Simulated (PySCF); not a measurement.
One of the candidates below gave these computed data.

All candidates are C4H12N2Si2.

* 13C NMR: chemical shifts (computed TMS as zero) by class: 123.9 (1 C), 53.3 (1 C), 33.9 (1 C), 11.0 (1 C) ppm [GIAO PBE0/pcSseg-1]
* 1H NMR: chemical shifts (computed TMS as zero) by class: 4.21 (2 H), 4.13 (2 H), 3.01 (2 H), 1.82 (2 H), 0.92 (2 H), 0.65 (2 H) ppm [GIAO PBE0/pcSseg-1]
* NMR, other nuclei: isotropic shieldings of nuclei other than C and H, by class: -103 (1 N), 229 (1 N), 424 (1 Si), 454 (1 Si) ppm [GIAO PBE0/pcSseg-1]
* Dipole: 4.11 D [PBE0/pcSseg-1]
* Rotational structure: rotational constants A, B, C: 1.604, 0.774, 0.558 GHz [GFN2-xTB]

Gas-phase values; electronic properties from PySCF, density fitting. Levels stand in brackets. Geometry: GFN2-xTB, one conformer, isolated molecule. NMR classes are plain means over equivalent atoms (diastereotopic ones count apart unless rotation or inversion swaps them), as if these changed places fast.

Question: Which candidate is it?
A. `C[SiH2]N[SiH2]CCC#N`
B. `CN(C)[Si@@](C)([SiH3])C#N`
C. `N#C[SiH2][SiH2]CCCN`
D. `CC(C)([SiH2]N)[SiH2]C#N`
E. `CN([SiH3])C[SiH2]CC#N`

Answer: C. It is `N#C[SiH2][SiH2]CCCN`. Numbering: `[N:1]#[C:2][SiH2:3][SiH2:4][CH2:5][CH2:6][CH2:7][NH2:8]`. Its formula, C4H12N2Si2, gives 2 degrees of unsaturation: 0 rings and 2 π bonds in the structure found. 4 carbons fall into 4 classes; from least to most shielded: cyano carbon [C2] (123.9 ppm), sp3 carbon bound to nitrogen [C7] (53.3 ppm), chain CH2 carbon [C6] (33.9 ppm), sp3 carbon bound to silicon [C5] (11.0 ppm). Hydrogen classes from least to most shielded: 2 H on an SiH2 silicon, Si3 (4.21 ppm), 2 H on an SiH2 silicon, Si4 (4.13 ppm), 2 H on an sp3 carbon bound to nitrogen, C7 (3.01 ppm, a mean of values up to 0.6 ppm apart in this geometry), 2 H on a chain CH2 carbon, C6 (1.82 ppm), 2 H on an sp3 carbon bound to silicon, C5 (0.92 ppm), 2 H on a primary amine nitrogen, N8 (0.65 ppm). The other shieldings belong to: -103 ppm, cyano nitrogen [N1]; 229 ppm, primary amine nitrogen [N8]; 424 ppm, SiH2 silicon [Si4]; 454 ppm, SiH2 silicon [Si3]. The optimised geometry has point group C1 and is an asymmetric top.

The others, at the same levels:
- `CN([SiH3])C[SiH2]CC#N` fails: its computed 13C shifts are 121.7 (1 C), 42.3 (1 C), 42.2 (1 C), -3.5 (1 C) ppm, 1H shifts are 4.66 (3 H), 4.57 (2 H), 2.64 (3 H), 2.59 (2 H), 1.46 (2 H) ppm and rotational constant A is 4.155 GHz (against 1.604 GHz).
- `CC(C)([SiH2]N)[SiH2]C#N` fails: it has 3 carbon classes against 4; its computed 13C shifts are 127.5 (1 C), 22.6 (2 C), 10.5 (1 C) ppm, 1H shifts are 4.79 (2 H), 4.26 (2 H), 1.36 (6 H), 0.73 (2 H) ppm and smallest rotational constant is 0.882 GHz (against 0.558 GHz).
- `CN(C)[Si@@](C)([SiH3])C#N` fails: it has 3 carbon classes against 4; its computed 13C shifts are 126.9 (1 C), 41.5 (2 C), 0.9 (1 C) ppm, 1H shifts are 3.53 (3 H), 2.62 (6 H), 0.54 (3 H) ppm and rotational constant A is 1.320 GHz (against 1.604 GHz).
- `C[SiH2]N[SiH2]CCC#N` fails: its computed 13C shifts are 125.3 (1 C), 14.1 (1 C), 11.5 (1 C), -6.5 (1 C) ppm, 1H shifts are 5.06 (2 H), 4.80 (2 H), 2.06 (2 H), 1.21 (2 H), 0.42 (3 H), -0.86 (1 H) ppm and rotational constant A is 5.764 GHz (against 1.604 GHz).

Each candidate is one conformer, not necessarily the lowest. Dipoles, sizes and rotational constants follow the conformer. The torsions of the flexible species, by atom-mapped SMILES:
- `[CH3:1][N:2]([SiH3:3])[CH2:4][SiH2:5][CH2:6][C:7]#[N:8]`: C1–N2–C4–Si5 64°, N2–C4–Si5–C6 160°, C4–Si5–C6–C7 179°
- `[CH3:1][C:2]([CH3:3])([SiH2:4][NH2:5])[SiH2:6][C:7]#[N:8]`: C1–C2–Si4–N5 -170°, C1–C2–Si6–C7 180°, H–N5–Si4–C2 175°, H–N5–Si4–C2 -46°
- `[CH3:1][N:2]([CH3:3])[Si@@:4]([CH3:5])([SiH3:6])[C:7]#[N:8]`: C1–N2–Si4–C5 -169°
- `[CH3:1][SiH2:2][NH:3][SiH2:4][CH2:5][CH2:6][C:7]#[N:8]`: C1–Si2–N3–Si4 12°, Si2–N3–Si4–C5 175°, N3–Si4–C5–C6 178°, Si4–C5–C6–C7 179°

The conformers of `N#C[SiH2][SiH2]CCCN` aren't listed.

Time and hardware: 5 timed runs behind this (PBE0/pcSseg-1 NMR shielding; inputs of 20 atoms) took 62 s to 2.4 min of wall time each (median 89 s), on one thread of various Arm Neoverse and Intel Xeon processors. The hosts were shared, so the times are rough.
